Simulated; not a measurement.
Two structures of CH6ClMgN, closed shell, reached by relaxing down either side of one saddle point (PBE0-D4/def2-TZVP). Energies are electronic, without zero-point energy. Program: an electronic-structure code. Basis: def2-TZVPP and def2-QZVPP. Cores are frozen in the correlated methods. The outer core shell of Li, Na, Mg and K is correlated. The def2 sets are not built for correlating such inner shells, so the correlated values are less sure here. Extrapolation: Hartree–Fock as exp(−7.88 √X), correlation as X^−2.97. First:

```xyz
10
angstrom
Mg -0.2453 -0.7409 -0.3103
C 0.0431 -0.7525 1.7567
Cl -0.8133 -1.8466 -2.1756
H 0.4355 1.9515 -0.7028
N 0.1402 1.1760 -1.2858
H -0.8936 -0.9278 2.2974
H 0.4543 0.1902 2.1360
H 0.7320 -1.5454 2.0677
H 0.8468 1.0361 -2.0017
H -0.6997 1.4594 -1.7814
```

Second:

| atom | x (Å) | y (Å) | z (Å) |
| --- | --- | --- | --- |
| Mg1 | -0.0860 | -0.6337 | -1.1085 |
| C2 | 0.0578 | -0.2489 | 1.4757 |
| Cl3 | -0.2044 | -2.8276 | -1.2096 |
| H4 | 0.9575 | 0.2014 | 1.0461 |
| N5 | -0.0153 | 1.1780 | -1.6090 |
| H6 | -0.8354 | 0.2832 | 1.1352 |
| H7 | 0.1164 | -0.1379 | 2.5571 |
| H8 | -0.0021 | -1.3202 | 1.2597 |
| H9 | -0.0407 | 1.5317 | -2.5535 |
| H10 | 0.0522 | 1.9740 | -0.9933 |

(1) Which bonds change from the first to the second?

(2) Give the saddle point's structure and its height above each. (An estimate is asked for; the value comes from the calculation.)

No T1 diagnostic of these runs exceeds 0.010. The start structure is not quite a true minimum (one mode of 54i cm⁻¹).

Answers

(1) CH₃ClMg ([CH3][Mg][Cl]) + NH₃ → MgNH₂Cl ([NH2][Mg][Cl]) + CH₄ (still joined by a long Mg–C bond); bonds formed: C2–H4; dative contacts that become bonds: Mg1–N5; bonds broken: H4–N5; bonds weakened to dative contacts: Mg1–C2.

(2) The calculation gives: 27.79 kcal/mol above the first and 26.27 kcal/mol above the second (CCSD(T) at an estimated basis limit (MP2 extrapolated from triple and quadruple zeta, plus CCSD(T) − MP2 in triple zeta)).
```
10
angstrom
Mg -0.3546 -0.8205 -0.8594
C 0.1038 -0.2664 1.2606
Cl -1.0127 -2.7470 -1.6807
H 0.2050 0.6429 0.1488
N 0.1515 1.0997 -1.1109
H -0.8735 -0.5660 1.6621
H 0.4712 0.5132 1.9323
H 0.7868 -1.1162 1.4000
H 1.0372 1.4125 -1.4906
H -0.5148 1.8478 -1.2621
```

Labels in which every atom is bracketed show which atoms are joined, not bond orders.

For scale, one of the runs: CCSD(T)/def2-TZVPP, 220 basis functions, launched by `dft run in.yaml --threads 4 --pin off --events-out ev --progress --plain --max-ram 9574MiB`. Hardware: 4 CPU threads of an Arm Neoverse V1, shared host. Wall time 110 s; peak host memory 3.6 GiB.
